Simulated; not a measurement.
`[F][Zn][BH][SiH3]` + `N[SiH2]F` → `F[SiH2]N[SiH3]` + `[BH2][Zn][F]`  (cleavage of the Si–B bond)

Computed with an electronic-structure code on PBE0-D4/def2-TZVP structures; ΔE is electronic, products minus reactants. CCSD(T)/CBS adds triple-zeta CCSD(T) − MP2 to the extrapolated MP2 energy (def2 sets, frozen cores). This one scheme is used for every species. Functionals use def2-TZVPP. HSE06 is defined as in plane-wave codes. Scalar relativity is left out up to krypton. Each species was taken in one conformer, which may not be the lowest.

| level | ΔE (kJ/mol) | difference from CCSD(T)/CBS |
| --- | --- | --- |
| B97M-V | -50.2 | 9.9 |
| CAM-B3LYP-D4 | -62.8 | -2.7 |
| PBE-QIDH | -57.9 | 2.2 |
| PBE0 | -46.1 | 14.0 |
| HSE06 | -46.0 | 14.1 |
| CAM-B3LYP | -61.0 | -0.9 |
| CCSD(T)/def2-SVP | -55.4 | 4.7 |
| HF/CBS(def2) | -77.0 | -16.9 |
| MP2/CBS(def2) | -67.9 | -7.8 |
| CCSD/CBS(def2) | -62.0 | -1.9 |
| CCSD(T)/CBS | -60.1 | 0 |

Q: What do rigid-rotor, harmonic-oscillator terms from PBE0-D4/def2-TZVP frequencies (298.15 K, 1 bar) make of the CCSD(T)/CBS value? (An estimate is asked.)

A: The calculation gave: ΔZPE = -2.7 kJ/mol, ΔH = -63.6 kJ/mol, ΔS = -15 J/(mol·K), ΔG = -59.1 kJ/mol.

Largest T1 diagnostic among the species: 0.016.

The D4 term adds −3.3 kJ/mol with B3LYP and −1.8 kJ/mol with PBE0; it sums over pairs of atoms, weighted by their polarisabilities, and B3LYP, whose exchange is more repulsive, gets the larger term. In def2-TZVPP, CCSD(T) changes the Hartree–Fock value by +14.9 kJ/mol (the triples alone add +1.8 kJ/mol) and MP2 by +7.2 kJ/mol. From PBE to PBE0 (25 % exact exchange), in def2-TZVPP and without D4, ΔE moves by −7.6 kJ/mol.

B3LYP here is the variant with VWN-RPA as its local correlation; programs differ in this.

Wall times of runs on species here (5 to 10 atoms): CCSD(T)/def2-SVP single point (2 runs), 1 to 4.5 s each on 2 threads; PBE0-D4/def2-TZVP vibrational analysis (4 runs), 37 s to 2.4 min each on 2 to 4 threads, plus one NVIDIA H100 GPU for one of the runs. They ran on various AMD EPYC and Arm Neoverse processors (where recorded). Some hosts and some GPUs were shared with other jobs. The program was a development build.
